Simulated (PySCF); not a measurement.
## Gas-phase XPS of Ga(NCMe)F3, computed

Ga(NCMe)F3, C₂H₃F₃GaN.
Bonds: Ga1–N2, Ga1–F8, Ga1–F9, Ga1–F10, N2–C3, C3–C4. Hydrogens: H5, H6, H7 on C4.

Level of theory: delta-SCF UKS SCAN, pcX-2 on the ionised atom, pcseg-1 elsewhere, spin-free X2C in PySCF 2.14.0. Binding energies are ΔSCF values: E(core-ionised, relaxed orbitals) − E(ground state) at a fixed geometry, referred to the vacuum level.

Task: Give the core binding energies atom by atom.

Result: 
| atom(s) | bonded to | level | binding energy (eV) | above the level's lowest (eV) | count |
| --- | --- | --- | --- | --- | --- |
| F8/F9/F10 | Ga | F 1s | 690.71 | 0.00 | 3 |
| N2 | C and Ga | N 1s | 407.57 | 0.00 | 1 |
| C3 | N and C | C 1s | 294.92 | +0.74 | 1 |
| C4 | C and 3 H | C 1s | 294.18 | 0.00 | 1 |

Lowest listed C 1s: C4, bonded to C and 3 H. Highest, 0.74 eV above it: C3, bonded to N and C.

Task: Express the binding energy of C 1s of C4 in atomic units and per mole.

Result: 294.18 eV = 10.8109 Eh = 28384 kJ/mol.

Topologically equivalent atoms share the value of their first member; where this conformer doesn't relate them by symmetry, their own values could differ. No level of gallium is listed. Isolated species at its PBE0-D3(BJ)/def2-SVP geometry, gas phase.

Time and hardware: the PySCF run behind this (10 atoms in its input) needed 32 s (wall time) on one thread of Arm Neoverse V1, with a peak memory of 0.5 GiB. The host was shared, so the time is rough.
